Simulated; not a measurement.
All-electron atom: neutral astatine in [Hg] 6p5. Calculated with a radial shooting solver on a logarithmic mesh with Libxc functionals: scalar-relativistic Kohn-Sham, r2SCAN, spin-polarised, spherical densities, finite nucleus; open shells are filled with parallel spins first (spin-orbit coupling, left out, can overturn this in heavy ions); meta-GGA in the generalised Kohn-Sham scheme; Fermi nuclear charge, rms radius 5.5391 fm.

Normalised radial functions P(r) = r R(r), r in bohr:

```
   r/bohr * 5d up, o 6s down (the largest magnitude, 1.07, reaches the edge; | marks zero, & curves that meet)
 0.002325                             * o
 0.003176                             * o
 0.004304                             * o
 0.005833                             * o
 0.007905                             * o
  0.01071                             * o
  0.01452                             *o
  0.01968                            o|*
  0.02667                           o | *
  0.03614                         o   |  *
  0.04899                          o  |    *
  0.06639                            o|       *
   0.0907                             |  o      *
   0.1229                             |    o  *
   0.1666                             |*o
   0.2258                    *   o    |
    0.306               *      o      |
   0.4147                     *       o
    0.562                             |       * o
   0.7617                             |       o              *
    1.032                        o    |                          *
    1.399           o                 |                   *
    1.911        o                    |         *
     2.59               o             |  *
    3.511                       o     |*
    4.758                           o *
    6.448                             &
    8.739                             &
```

5d up: eigenvalue -40.648 eV, 2 radial nodes at r = 0.174, 0.490 bohr, <r> = 1.12 bohr, 90 % of the charge inside 1.67 bohr. 6s down: eigenvalue -19.560 eV, 5 radial nodes at r = 0.0176, 0.0714, 0.184, 0.410, 0.932 bohr, <r> = 1.97 bohr, 90 % of the charge inside 2.86 bohr.

Cost: the run behind this needed 0.32 s on one thread (processor not recorded).
